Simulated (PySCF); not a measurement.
An unknown shows these calculated signals:

¹H NMR (600 MHz, computed): δ 8.51 (d, 1H), 8.42 (m, 1H), 7.72 (m, 1H), 7.59 (m, 1H).

¹³C{¹H} NMR (computed): δ 172.9 (C), 156.7 (C), 136.7 (CH), 128.2 (CH), 126.1 (CH), 118.5 (CH).

[PySCF 2.14.0 with density-fitted response routines: shieldings: GIAO B97-2/pcSseg-2; PBE0-D3(BJ)/def2-TZVP structure; non-relativistic; a single conformation; isolated molecule; one averaged value for each set of equivalent atoms]

δ = σ(ref) − σ, references computed at the same level: TMS for ¹H (31.64 ppm), ¹³C (185.38 ppm).

**Question.** Which of these does the molecule contain: a ketone, a (CH3)2CH unit, a three-membered ring, a benzene ring?

**Answer.** 
- A ketone: no.
- A (CH3)2CH unit: no.
- A three-membered ring: no.
- A benzene ring: yes.

The data belong to SMILES O=[N+]([O-])c1cccc(F)c1, C6H4FNO2; they needn't prove each group on their own.

Carbon signals by region: 1 in the far downfield region (above 160 ppm), 5 in the sp2 and nitrile region (100–160 ppm). Above 160 ppm: 172.9, aromatic carbon bearing fluorine.

Splittings by ¹⁹F in the carbon and heteronuclear signals aren't shown, as no couplings were computed. Shifts are as computed. Against solution values, carbons near 30 ppm lie about +3 ppm off and those near 130 ppm about +7 ppm. Of 1211 compounds with measured shifts, 218 miss one by over three times the rms of a fit or turn the order of signals round; such compounds aren't used in these exercises. Multiplicities follow the n + 1 count of equivalent neighbours, as no J values were calculated; m marks all less simple cases, F and P coupling included.

Time and hardware: the B97-2/pcSseg-2 NMR shielding run behind this (14 atoms in its input) needed 99 s (wall time) on 2 threads of Intel Xeon at 2.7 GHz, with a peak memory of 2.8 GiB. The host was shared with other jobs, which can slow a run.
